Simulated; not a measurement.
CHBN, SMILES `[BH-][N+]#[C-]` (charge -1, multiplicity 3).

Cartesian coordinates (Å):
SMILES: [C-]#[N+][BH-]
```xyz
4

B     -0.7221     0.4271    -0.2594
N      0.5918     0.0301    -0.5498
C      1.7210    -0.2350    -0.8262
H     -1.5906    -0.2223     0.2538
```
Charge -1, spin multiplicity 3.

Question: Give the CASSCF energy and the corrected energy for SC-NEVPT2@CASSCF(2e,2o)/aug-cc-pVTZ // PBE0-D3(BJ)/def2-TZVPD.

Answer: 
```json
{
 "CASSCF energy": "-117.5448 Ha",
 "corrected_energy": "-117.9754 Ha"
}
```
